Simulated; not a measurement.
Input (RI-MP2/def2-QZVPP):
A basis named .json is the Basis Set Exchange file of that set.

Input:
```yaml
crystal:
  periodic: [false, false, false]
  atoms:
    - {symbol: Si, position_ang: [-1.52844235, -0.59639633, 0.07234357]}
    - {symbol: Ge, position_ang: [0.72022193, 0.28693164, -0.03474156]}
    - {symbol: H, position_ang: [-2.25016024, -0.03933995, -1.14584848]}
    - {symbol: H, position_ang: [-2.24052846, 0.21391062, 1.14543090]}
    - {symbol: H, position_ang: [1.41590051, -0.63460543, -1.13725411]}
    - {symbol: H, position_ang: [1.42587937, -0.37222897, 1.23659161]}
basis:
  gaussian:
    orbitals: def2-QZVPP.json
    fitting: {mean_field: def2-universal-jkfit, correlation: def2-QZVPP-RIFIT.json}
total_charge: -1
magnetization: {spin_polarized: true, initial_magnetization: 1}
correlation: {method: mp2, electrons: outside_noble_gas}
```

Output:

```
Functional definition: HF
integrals: 0.37 GiB planned
466 factors; integrals over basis functions are off by at most 3.0e0 eV
689 factors; integrals over basis functions are off by at most 7.2e0 eV
mean field: 1.06 GiB planned
mean field evaluation 1: about -64398.5857 eV, gradient 1.0e1 eV
mean field evaluation 2: about -64399.6553 eV, gradient 5.8e0 eV
mean field evaluation 4: about -64399.9056 eV, gradient 8.4e-1 eV
mean field evaluation 8: about -64399.9249 eV, gradient 7.0e-6 eV
mean field evaluation 16: about -64399.9238 eV, gradient 1.5e-1 eV
mean field -64399.92485561 eV, -2366.6535866068 hartree, gradient 7.0e-6 eV, S^2 0.823905; 2 other end points of the search recorded, 0 dependent functions left out
19 core orbitals not correlated
reference -64399.92485561 eV, -2366.6535866068 hartree; 7, 6 occupied and 253, 254 virtual orbitals, 689 factors
second order -7.13298284 eV of doubles, -0.00000000 eV of singles
Total energy: -64407.05783845 eV, -2366.9157188912 hartree
```
